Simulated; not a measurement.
Results of a calculation; reference values are marked as such.
Bh3+, 104 electrons, occupied as [Rn] 5f14 6d3 7d1 (not the ground configuration).

Level of theory: Dirac Kohn-Sham, LDA (Slater exchange, Perdew-Wang correlation), spin-unpolarised, spherical densities, finite nucleus; open shells are shared between the two j in proportion to 2j + 1; Fermi nuclear charge, rms radius 5.97 fm (estimated from 0.836 A^(1/3) + 0.57 fm) (a radial shooting solver on a logarithmic mesh with Libxc functionals).

Energy parts (Ry):
| part | energy |
|---|---|
| total | -83539.7316 |
| kinetic | 113609.5613 |
| electron-nucleus | -225925.6590 |
| Hartree | 30014.9719 |
| exchange-correlation | -1238.6058 |

Orbitals (lengths in bohr, moments of r in powers of bohr; r(90%) holds 90 % of the orbital's charge):
orbital  occ.  eigenvalue (Ry)      <r>  r(90%)       <r^4>   <1/r>
1s1/2       2        -12433.24  0.01071  0.0202   8.355e-08   166.0
2s1/2       2        -2472.959  0.04397  0.0707  0.00001035   43.75
2p1/2       2        -2404.573  0.03456  0.0600   5.535e-06   44.09
2p3/2       4        -1788.548  0.04706  0.0767  0.00001446   27.21
3s1/2       2        -655.3025   0.1158   0.172   0.0003701   15.52
3p1/2       2        -622.2913   0.1075   0.164   0.0003019   15.51
3p3/2       4        -474.9377   0.1298   0.195   0.0006037   11.02
3d3/2       4        -422.8886   0.1109   0.173   0.0003670   10.92
3d5/2       6        -396.2661   0.1171   0.181   0.0004403   10.19
4s1/2       2        -183.5522   0.2488   0.357    0.007041   6.635
4p1/2       2        -167.6776   0.2447   0.355    0.006854   6.549
4p3/2       4        -126.4705   0.2862   0.413     0.01253   5.010
4d3/2       4        -101.5423   0.2782   0.411     0.01210   4.844
4d5/2       6        -94.57263   0.2895   0.426     0.01406   4.582
4f5/2       6        -61.73431   0.2696   0.412     0.01205   4.362
4f7/2       8        -59.72454   0.2750   0.419     0.01292   4.264
5s1/2       2        -46.95769   0.4970   0.700      0.1065   3.053
5p1/2       2        -40.05834   0.5074   0.721      0.1186   2.948
5p3/2       4        -28.66398   0.5919   0.840      0.2193   2.348
5d3/2       4        -18.58095   0.6343   0.917      0.3088   2.137
5d5/2       6        -16.93129   0.6613   0.957      0.3654   2.028
5f5/2       6         -5.37334   0.8185    1.26       1.106   1.600
5f7/2       8         -5.07081   0.8400    1.29       1.239   1.556
6s1/2       2         -9.69940    1.052    1.49       2.156   1.310
6p1/2       2         -7.40660    1.139    1.63       3.052   1.195
6p3/2       4         -5.31625    1.375    1.97       6.505  0.9462
6d3/2     1.2         -2.74979    1.788    2.63       20.46  0.7123
6d5/2     1.8         -2.57711    1.880    2.76       24.95  0.6733
7d3/2     0.4         -1.07602    4.330    6.11       605.2  0.2934
7d5/2     0.6         -1.04297    4.461    6.29       679.3  0.2851

The highest occupied level is 7d5/2 at -14.190 eV. The electron density at the nucleus is 2.234e+07 e/bohr^3. Summed over all electrons, <r^2> = 69.02 bohr^2, which gives a Langevin (diamagnetic) susceptibility term of -54.7 x 10^-6 cm^3/mol. The density falls to 0.001 e/bohr^3 at r = 4.80 bohr.

Cost: the calculation behind this took 0.3 s of wall time on one thread (processor not recorded).
